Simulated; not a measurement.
Consider the redistribution: `[OH][Ga]([OH])[O][SiH3]` + `SC1=N[SiH2]1` → `[OH][Ga]([OH])[SH]` + `[SiH3]OC1=N[SiH2]1`.

Isolated molecules relaxed with PBE0-D4/def2-TZVP; ΔE leaves out vibrations. CBS: MP2 limit from def2 TZ/QZ plus the TZ coupled-cluster correction, frozen cores. DFT in def2-TZVPP. B3LYP here is the variant with VWN-RPA as its local correlation; programs differ in this. For Ga outer-core shells are correlated without core-valence functions, which leaves a few kJ/mol of doubt a bond. Scalar relativity is left out up to krypton. One conformer a species, not always the lowest.

```json
{"level": "PBE-D4", "ΔE (kJ/mol)": "-13.3", "difference from CCSD(T)/CBS": "-8.9"}
{"level": "r2SCAN-D4", "ΔE (kJ/mol)": "-8.9", "difference from CCSD(T)/CBS": "-4.5"}
{"level": "PBE0-D4", "ΔE (kJ/mol)": "-14.6", "difference from CCSD(T)/CBS": "-10.2"}
{"level": "B3LYP-D4", "ΔE (kJ/mol)": "-7.6", "difference from CCSD(T)/CBS": "-3.2"}
{"level": "ωB97X-V", "ΔE (kJ/mol)": "-11.9", "difference from CCSD(T)/CBS": "-7.5"}
{"level": "ωB97M-V", "ΔE (kJ/mol)": "-12.9", "difference from CCSD(T)/CBS": "-8.5"}
{"level": "B2PLYP", "ΔE (kJ/mol)": "-3.0", "difference from CCSD(T)/CBS": "1.4"}
{"level": "PBE", "ΔE (kJ/mol)": "-13.0", "difference from CCSD(T)/CBS": "-8.6"}
{"level": "r2SCAN", "ΔE (kJ/mol)": "-8.8", "difference from CCSD(T)/CBS": "-4.4"}
{"level": "PBE0", "ΔE (kJ/mol)": "-14.4", "difference from CCSD(T)/CBS": "-10.0"}
{"level": "B3LYP", "ΔE (kJ/mol)": "-7.2", "difference from CCSD(T)/CBS": "-2.8"}
{"level": "HF/def2-TZVPP", "ΔE (kJ/mol)": "-9.0", "difference from CCSD(T)/CBS": "-4.6"}
{"level": "MP2/def2-TZVPP", "ΔE (kJ/mol)": "1.6", "difference from CCSD(T)/CBS": "6.0"}
{"level": "SCS-MP2/def2-TZVPP", "ΔE (kJ/mol)": "3.1", "difference from CCSD(T)/CBS": "7.5"}
{"level": "CCSD/def2-TZVPP", "ΔE (kJ/mol)": "-3.7", "difference from CCSD(T)/CBS": "0.7"}
{"level": "CCSD(T)/def2-TZVPP", "ΔE (kJ/mol)": "-3.3", "difference from CCSD(T)/CBS": "1.1"}
{"level": "HF/def2-QZVPP", "ΔE (kJ/mol)": "-6.7", "difference from CCSD(T)/CBS": "-2.3"}
{"level": "MP2/def2-QZVPP", "ΔE (kJ/mol)": "1.7", "difference from CCSD(T)/CBS": "6.1"}
{"level": "SCS-MP2/def2-QZVPP", "ΔE (kJ/mol)": "3.4", "difference from CCSD(T)/CBS": "7.8"}
{"level": "HF/CBS(def2)", "ΔE (kJ/mol)": "-6.4", "difference from CCSD(T)/CBS": "-2.0"}
{"level": "MP2/CBS(def2)", "ΔE (kJ/mol)": "0.4", "difference from CCSD(T)/CBS": "4.8"}
{"level": "CCSD/CBS(def2)", "ΔE (kJ/mol)": "-4.8", "difference from CCSD(T)/CBS": "-0.4"}
{"level": "CCSD(T)/CBS", "ΔE (kJ/mol)": "-4.4", "difference from CCSD(T)/CBS": "0"}
```

Largest T1 diagnostic among the species: 0.016.

In def2-TZVPP, CCSD(T) changes the Hartree–Fock value by +5.7 kJ/mol (the triples alone add +0.5 kJ/mol) and MP2 changes it by +10.5 kJ/mol.

CCSD(T)/CBS has its own doubt, a few kJ/mol and more with outer-core shells, so smaller differences from it don't rank the levels.

Wall times of runs on species here (7 to 10 atoms): PBE-D4/def2-TZVPP single point (4 runs), 2.6 to 4.4 s each on 2 to 4 threads; B3LYP-D4/def2-TZVPP single point (4 runs), 4.2 to 7.5 s each on 2 to 4 threads; B97M-V/def2-TZVPP single point, 8 s on 2 threads; MP2/def2-QZVPP single point (3 runs), 7.5 to 33 s each on 2 to 4 threads, plus one NVIDIA H100 GPU for one of the runs; CCSD(T)/def2-QZVPP single point, 28 s on one NVIDIA H100 GPU, with 2 threads; PBE0-D4/def2-TZVP vibrational analysis, 94 s on 2 threads. They ran on AMD EPYC 7R13 or Arm Neoverse V1. The hosts and some GPUs were shared, and the program was a development build.
